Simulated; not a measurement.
System: C2H9NSi2, net charge 0, singlet state. 
Coordinates optimised at B3LYP-D3(BJ)/def2-TZVP:
```
N
C 1 1.4036
C 2 1.3338 1 126.76
H 3 1.0796 2 119.74 1 179.50
H 3 1.0826 4 116.94 2 179.98
H 2 1.0852 3 119.00 4 -0.21
Si 1 1.7477 2 120.23 6 -2.76
Si 1 1.7485 2 119.84 6 178.77
H 7 1.4794 1 107.21 2 6.74
H 8 1.4798 1 105.37 2 179.53
H 8 1.4801 10 110.19 1 -120.02
H 8 1.4803 10 109.86 11 -119.87
H 7 1.4803 9 110.13 6 -125.09
H 7 1.4820 9 109.57 6 116.35
```

Quantity: atomisation energy (electronic, to ground-state atoms), in eV. Valence correlation only, unless marked. Open shells are spin-unrestricted. No spin-orbit coupling. Non-relativistic. The coupled-cluster limit lacks core correlation, which all-electron functionals hold. Basis-set limits of correlation are two-point, X^-3; Hartree-Fock from the larger set.

| level | program | atomisation energy (eV) |
|---|---|---|
| revPBE-D4/def2-TZVPD | unnamed code + dftd4 | 50.59 |
| r2SCAN/def2-TZVPD | unnamed code | 50.96 |
| r2SCANh/def2-TZVPD | unnamed code | 50.73 |
| LC-wPBE-D4/def2-TZVPD | unnamed code + dftd4 | 51.07 |
| RI-MP2/cc-pV(T+d)Z | unnamed code | 50.04 |
| CCSD/STO-3G | unnamed code | 54.31 |
| CCSD(T)/CBS(cc-pV(T+d)Z,cc-pV(Q+d)Z) | unnamed code | 51.20 |
